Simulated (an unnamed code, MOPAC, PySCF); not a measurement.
Zr@Si16, neutral singlet in the gas phase. The multiplicity was assumed; other spin states weren't computed. In the def2 sets core potentials replace the inner electrons of Zr.

Cartesian coordinates (Å):
```xyz
17

Zr    -0.0287     0.0174     0.0007
Si    -2.6629     0.4382     1.0547
Si     0.7509     2.5570    -0.7492
Si     0.8483    -1.2946    -2.4712
Si    -1.6093    -1.3027    -1.8373
Si    -1.4351     2.4835     0.4088
Si     2.1613     0.6447    -1.7118
Si    -2.3704     0.9993    -1.3350
Si    -1.9128    -1.8883     0.6658
Si     0.3306    -2.2890     1.7786
Si    -0.2266     1.0012    -2.5717
Si     2.2765    -1.3813    -0.0511
Si     0.1208    -2.7580    -0.6292
Si     0.4251     1.9250     1.9449
Si     2.5111     1.3497     0.6208
Si     1.6800    -0.2886     2.2586
Si    -0.8588    -0.2135     2.6235
```
Charge 0, multiplicity 1.

All levels are single points at this geometry (PBE-D3(BJ)/def2-SVP); Pople sets use spherical d functions. Orbital energies aren't observables, and empty levels follow the basis.

PBE-D3(BJ)/def2-SVPD in the unnamed code gives gap (eV) = 2.34.

Q: Estimate the gap (eV) from each of these levels: B3LYP-D3(BJ)/def2-SVPD in the unnamed code; PBE0-D3(BJ)/def2-SVPD in the unnamed code; r2SCAN-D4/def2-SVPD in the unnamed code; B3LYP/6-31G* (LANL2DZ on Zr) in PySCF; PBE/6-31G* (LANL2DZ on Zr) in PySCF; HF/6-31G* (LANL2DZ on Zr) in PySCF; PM6 in MOPAC; PM7 in MOPAC.

A: 
```json
[
 {"level": "B3LYP-D3(BJ)/def2-SVPD in the unnamed code", "gap (eV)": "3.36"},
 {"level": "PBE0-D3(BJ)/def2-SVPD in the unnamed code", "gap (eV)": "3.61"},
 {"level": "r2SCAN-D4/def2-SVPD in the unnamed code", "gap (eV)": "2.52"},
 {"level": "B3LYP/6-31G* (LANL2DZ on Zr) in PySCF", "gap (eV)": "3.38"},
 {"level": "PBE/6-31G* (LANL2DZ on Zr) in PySCF", "gap (eV)": "2.35"},
 {"level": "HF/6-31G* (LANL2DZ on Zr) in PySCF", "gap (eV)": "7.28"},
 {"level": "PM6 in MOPAC", "gap (eV)": "3.83"},
 {"level": "PM7 in MOPAC", "gap (eV)": "4.44"}
]
```
